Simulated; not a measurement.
A relaxation, step by step

C2H17NSi4Zn, singlet, PBE0-D4/def2-TZVP. Settings:

```yaml
hamiltonian: {xc: pbe0, dispersion: d4}
relax: {f_tol: 0.005, max_steps: 200}
```

Start, a step off a saddle point along its unstable mode:

```xyz
25
angstrom
Zn -1.0395 0.2360 -1.7892
C -2.7857 0.1144 -0.6113
C -0.4168 1.0995 -3.4237
H -1.3347 -0.8616 -0.2286
N -0.3900 -1.1387 -0.2836
Si 0.7468 -0.5278 0.9300
Si 0.6926 -1.7680 2.9149
Si 2.9594 -0.4041 0.1459
Si 0.0696 1.6727 1.3510
H -3.4969 -0.2089 -1.3699
H -2.9129 1.1708 -0.4046
H -3.1019 -0.4020 0.3159
H -0.7915 2.1287 -3.4189
H 0.6673 1.1270 -3.5406
H -0.8458 0.6002 -4.2974
H -0.2395 -2.1011 -0.5757
H 1.1294 -3.1723 2.6779
H -0.6860 -1.7943 3.4739
H 1.6065 -1.1517 3.9147
H 3.8413 0.1464 1.2157
H 3.0411 0.4880 -1.0413
H 3.4736 -1.7472 -0.2363
H -0.1288 2.3754 0.0519
H 1.1400 2.3781 2.1074
H -1.1977 1.7408 2.1222
```

| step | energy less the last (meV) | largest force component (eV/Å) |
| --- | --- | --- |
| 1 | 974.1 | 3.740 |
| 4 | 220.3 | 0.867 |
| 7 | 69.6 | 0.381 |
| 10 | 37.9 | 0.249 |
| 13 | 26.4 | 0.070 |
| 16 | 23.4 | 0.039 |
| 19 | 17.9 | 0.095 |
| 22 | 15.5 | 0.207 |
| 25 | 11.0 | 0.037 |
| 28 | 8.4 | 0.070 |
| 31 | 6.0 | 0.080 |
| 34 (rejected trial) | 3.9 | 0.177 |
| 37 | 1.8 | 0.066 |
| 40 | 1.3 | 0.010 |
| 43 | 0.3 | 0.021 |
| 46 | 0.1 | 0.014 |
| 49 | 0.0 | 0.003 |
| 51 | 0.0 | 0.004 |

Step 40, positions (Å) and forces (eV/Å):

```
atom       x       y       z      Fx      Fy      Fz
 Zn1  -1.410   0.514  -1.754   0.001   0.002   0.001
  C2  -3.140   0.663  -0.827   0.002  -0.002  -0.003
  C3   0.089   0.746  -3.001   0.001  -0.001   0.000
  H4  -1.422  -1.485   0.141   0.000   0.001   0.001
  N5  -0.543  -1.196  -0.272  -0.001  -0.002   0.002
 Si6   0.623  -0.489   0.857   0.005   0.010   0.002
 Si7   0.965  -1.817   2.761  -0.001  -0.001   0.001
 Si8   2.682  -0.263  -0.237  -0.003  -0.008  -0.002
 Si9  -0.122   1.624   1.541  -0.007  -0.004   0.003
 H10  -3.733  -0.248  -0.966  -0.002  -0.001   0.000
 H11  -3.741   1.497  -1.196  -0.001   0.003  -0.002
 H12  -3.017   0.806   0.251   0.001   0.001   0.003
 H13  -0.250   1.094  -3.980  -0.001  -0.001  -0.001
 H14   0.800   1.487  -2.625   0.000   0.002   0.001
 H15   0.641  -0.186  -3.157   0.002  -0.003   0.000
 H16  -0.180  -1.960  -0.830   0.000   0.001   0.001
 H17   1.619  -3.105   2.394   0.000  -0.001   0.001
 H18  -0.338  -2.127   3.413   0.002   0.000   0.000
 H19   1.831  -1.101   3.737   0.000   0.000  -0.003
 H20   3.743  -0.207   0.806  -0.001   0.000  -0.002
 H21   2.762   0.960  -1.074   0.000   0.001   0.003
 H22   2.916  -1.461  -1.090   0.003   0.004  -0.003
 H23  -0.340   2.520   0.374   0.001  -0.002   0.000
 H24   0.945   2.203   2.403   0.000  -0.002  -0.001
 H25  -1.379   1.533   2.330  -0.002   0.004   0.002
```

Last step (51):

Zn1  (-1.392, 0.500, -1.764)
C2  (-3.137, 0.704, -0.878)
C3  (0.127, 0.678, -2.997)
H4  (-1.455, -1.454, 0.186)
N5  (-0.573, -1.187, -0.236)
Si6  (0.611, -0.484, 0.877)
Si7  (1.013, -1.832, 2.755)
Si8  (2.643, -0.218, -0.261)
Si9  (-0.152, 1.611, 1.596)
H10  (-3.738, -0.205, -0.989)
H11  (-3.721, 1.529, -1.293)
H12  (-3.031, 0.893, 0.196)
H13  (-0.204, 0.945, -4.004)
H14  (0.812, 1.465, -2.666)
H15  (0.707, -0.247, -3.077)
H16  (-0.226, -1.966, -0.782)
H17  (1.636, -3.123, 2.348)
H18  (-0.261, -2.134, 3.465)
H19  (1.931, -1.133, 3.695)
H20  (3.735, -0.259, 0.750)
H21  (2.722, 1.064, -1.003)
H22  (2.830, -1.352, -1.208)
H23  (-0.362, 2.525, 0.442)
H24  (0.902, 2.180, 2.479)
H25  (-1.417, 1.500, 2.369)
(Å)

The run took 110 s on 11 CPU threads of an AMD EPYC 7R13 and one NVIDIA H100 (shared host), with 1.2 GiB of host memory at its peak.
